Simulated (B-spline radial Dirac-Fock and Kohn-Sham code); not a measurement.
**Run log: Th⁷⁺**

ΔSCF core binding energies without Breit or QED terms, calculated with an atomic code on a B-spline grid. Keys: rel is the Hamiltonian (dirac, or spin-free x2c and nr, where L3 and M5 stand for the whole 2p and 3d shells), method is hf or an exchange,correlation pair (spin-unpolarised, also for the hole states), nuc the nuclear model, radius_factor scales its radius, rmax is the box in bohr, h the logarithmic mesh step, order the B-spline order, points the quadrature points per cell, c_factor scales the speed of light, and damp, ndamp, maxit and tol steer the iteration. The run stops when the commutator error falls below 10·tol·max(1, Z/10), or the numerical noise floor, and the energy has settled to about 1e-8 Ha; the virial ratio is −V/T.

Input (task.json):

```json
{"items": [{"Z": 90, "q": 7, "cfg": [[1, 0, 2], [2, 0, 2], [2, 1, 6], [3, 0, 2], [3, 1, 6], [3, 2, 10], [4, 0, 2], [4, 1, 6], [4, 2, 10], [4, 3, 14], [5, 0, 2], [5, 1, 6], [5, 2, 10], [6, 0, 2], [6, 1, 3]], "A": 232, "rrms": 5.7848, "do": "settings", "holes": ["K", "L3", "M5"],
  "settings": [{"rel": "dirac", "method": "hf", "nuc": "fermi", "radius_factor": 1.0, "rmax": 45.0, "h": 0.22, "order": 8, "points": 10, "c_factor": 1.0, "maxit": 60, "damp": 0.5, "ndamp": 3, "tol": 1e-08}]}]}
```

Command: `python xray2_run.py task.json out`

Ground-state iterations:

```
iter   energy (Ha)        error
   1   -26487.85932567  2.42e+00
   2   -26498.86621158  3.33e-01
   3   -26500.10106294  1.04e-01
   4   -26500.20712954  3.64e-02
   5   -26500.22322451  8.46e-03
   6   -26500.22419087  2.48e-03
   7   -26500.22427864  2.88e-04
   8   -26500.22427963  3.28e-05
   9   -26500.22427964  1.10e-06
  10   -26500.22427964  1.25e-07
```

The ground state converged in 10 iterations, with total energy -26500.22428 Ha, virial ratio 1.82735 and highest orbital energy -95.43 eV. ΔSCF binding energies: K (1s) 110416.0 eV, L3 (2p3/2) 16445.7 eV, M5 (3d5/2) 3430.6 eV.
